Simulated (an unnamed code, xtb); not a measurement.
**C3H4BLi: which of two structures lies lower**

Structure I is a singlet given by its coordinates and structure II is a singlet given by its coordinates. Both are isolated molecules in the gas phase, relaxed with r2SCAN-D4/def2-SVP.

I (Å):

```csv
atom,x (Å),y (Å),z (Å)
C,0.0670,-0.8024,0.5048
C,-0.2836,0.8946,2.0229
C,0.7281,0.2400,1.2403
B,-0.6200,-0.6167,1.8866
Li,-1.0661,0.8015,0.1982
H,0.5903,-1.6501,0.0564
H,-0.8729,-1.4313,2.7388
H,-0.0646,1.5196,2.8918
H,1.8181,0.3334,1.3876
```

Close contacts (Å): C1–C3 1.44, C1–B4 1.55, C1–Li5 1.99, C2–C3 1.44, C2–B4 1.55, C2–Li5 1.99, C3–B4 1.72, C3–Li5 2.15, B4–Li5 2.25, C1–H6 1.09, C2–H8 1.09, C3–H9 1.10, B4–H7 1.21.

II (Å):

```xyz
9

C     0.1322   -0.8768    1.0276
C     0.9807    0.2404    1.0500
C     1.4242    1.3997    1.1133
B    -0.9962   -1.0424    1.9763
Li   -0.8215    1.0955    1.3094
H     0.3292   -1.6221    0.2451
H    -1.2661   -0.1030    2.7432
H    -1.7458   -1.9891    1.9869
H     2.1282    2.1831    1.3459
```

Close contacts (Å): C1–C2 1.40, C1–B4 1.48, C1–Li5 2.21, C2–C3 1.24, C2–Li5 2.01, C3–Li5 2.27, B4–Li5 2.25, C1–H6 1.10, C3–H9 1.08, B4–H7 1.24, B4–H8 1.21, Li5–H7 1.92.

Question: Estimate which is lower in electronic energy at CCSD(T)/def2-TZVP, and by roughly how much.

Answer: The CCSD(T)/def2-TZVP calculation puts structure II lower, by 1.86 kcal/mol.

Level by level:

| level | geometry | E(II) − E(I) (kcal/mol) | departure from the last row (kcal/mol) | job, with rough time for the two |
| --- | --- | --- | --- | --- |
| r2SCAN-D4/def2-SVP | r2SCAN-D4/def2-SVP | +4.92 | +6.79 | optimisation, 2.1 min |
| HF/def2-TZVP | r2SCAN-D4/def2-SVP | −7.29 | −5.43 | part of the CCSD(T) run |
| MP2/def2-TZVP | r2SCAN-D4/def2-SVP | +0.20 | +2.06 | part of the CCSD(T) run |
| CCSD(T)/def2-TZVP | r2SCAN-D4/def2-SVP | −1.86 |  | single point, 2.6 min |

r2SCAN-D4/def2-SVP puts the two in the other order. MP2/def2-TZVP finds them nearly level. The largest departure from CCSD(T)/def2-TZVP is that of r2SCAN-D4/def2-SVP, 6.79 kcal/mol. Levels run at GFN2-xTB geometries aren't shown.

With harmonic frequencies from r2SCAN-D4/def2-SVP (ideal gas, rigid rotor, one conformer each, 298.15 K, 1 atm): the zero-point term adds −2.64 kcal/mol; ΔH is −3.66 and ΔG −5.34 kcal/mol.

The correlated steps freeze 4 core orbitals; the last core shell of Li is correlated, in a basis made for valence electrons. Mirror images aren't counted in ΔG. Run with the unnamed code; the last row on 2 threads of AMD EPYC (Zen 3) on a shared host.

Timing: 12 timed runs behind this (inputs of 9 atoms), on 2 threads of AMD EPYC (Zen 3). The machines were shared, so the times are rough. The unnamed code was a development build.
